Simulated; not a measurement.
C10H12CuF6O6 (relaxed from a model of cis-Cu(H2O)2(tfac)2, whose bonding it doesn't keep). Charge 0, multiplicity 2. Geometry PBE-D4/def2-SVP; atoms count from 1.

```xyz
35

Cu    0.3212   -0.8426   -0.7669
O     2.7944   -1.6034    1.1873
H     1.9544   -2.0819    1.3781
H     2.4725   -0.6652    1.2163
O     2.0553   -1.8113   -1.2892
H     2.5419   -1.7835   -0.3846
H     2.5124   -1.1620   -1.8590
O     1.3918    0.6121    0.5032
C     1.3831    1.8530    0.2391
C     1.8635    2.7971    1.3204
C     0.9747    2.3982   -1.0169
C     0.6709    1.6375   -2.1520
C     0.3853    2.3823   -3.4773
F     1.2947    2.0252   -4.4101
F     0.4358    3.7273   -3.3472
F    -0.8366    2.0566   -3.9385
O     0.6152    0.3698   -2.2968
H     2.9290    2.5808    1.5447
H     1.2973    2.6007    2.2536
H     1.7647    3.8629    1.0453
H     0.9687    3.4885   -1.1307
O     0.0995   -2.1331    0.7175
C    -0.9749   -2.3168    1.3931
C    -0.8664   -3.3078    2.5275
C    -2.2063   -1.6631    1.1520
C    -2.3918   -0.6975    0.1470
C    -3.7805   -0.0287    0.0119
F    -3.6740    1.2941    0.2535
F    -4.6877   -0.5377    0.8767
F    -4.2566   -0.1937   -1.2359
O    -1.5543   -0.2605   -0.6986
H    -0.1272   -2.9370    3.2682
H    -0.4770   -4.2711    2.1402
H    -1.8311   -3.4776    3.0380
H    -3.0617   -1.9118    1.7902
```

Single mean-field runs in def2-TZVP are fitted with def2-universal-jkfit. In the doublet geometry the species has come apart into loosely held pieces.

Q: Estimate the Mulliken populations of the heavy atoms from the PBE0/def2-TZVP orbitals of the program.

A: 
```csv
atom,charge (e),spin (α − β),d electrons
Cu1,0.40,0.70,9.45
O2,-0.64,0.00,–
O5,-0.53,0.05,–
O8,-0.52,0.00,–
C9,0.41,0.00,–
C10,-0.39,0.00,–
C11,-0.39,0.00,–
C12,0.30,0.00,–
C13,0.44,0.01,–
F14,-0.16,0.00,–
F15,-0.16,0.00,–
F16,-0.15,0.00,–
O17,-0.38,0.08,–
O22,-0.45,0.08,–
C23,0.48,-0.01,–
C24,-0.40,0.01,–
C25,-0.47,0.00,–
C26,0.32,-0.01,–
C27,0.45,0.01,–
F28,-0.15,0.00,–
F29,-0.16,0.00,–
F30,-0.14,0.00,–
O31,-0.35,0.07,–
```
Mulliken values depend strongly on the basis.

Q: Where does the spin sit?

A: Summed by element: Cu 0.70, O 0.29, H 0.00, C 0.02, F 0.00, of 1 unpaired in all. Largest on single atoms: Cu1 0.70, O17 0.08, O22 0.08.

Q: And the Mayer bond orders between heavy atoms (over 0.3)?

A: Cu1–O5 0.46 (2.05 Å); Cu1–O17 0.57 (1.97 Å); Cu1–O22 0.52 (1.98 Å); Cu1–O31 0.55 (1.97 Å); O8–C9 1.48 (1.27 Å); C9–C10 0.98 (1.51 Å); C9–C11 1.26 (1.43 Å); C11–C12 1.44 (1.40 Å); C12–C13 1.02 (1.55 Å); C12–O17 1.40 (1.28 Å); C13–F14 1.15 (1.35 Å); C13–F15 1.13 (1.35 Å); C13–F16 1.17 (1.35 Å); O22–C23 1.35 (1.28 Å); C23–C24 0.97 (1.51 Å); C23–C25 1.32 (1.41 Å); C25–C26 1.39 (1.41 Å); C26–C27 1.01 (1.55 Å); C26–O31 1.48 (1.27 Å); C27–F28 1.16 (1.35 Å); C27–F29 1.13 (1.35 Å); C27–F30 1.16 (1.35 Å).
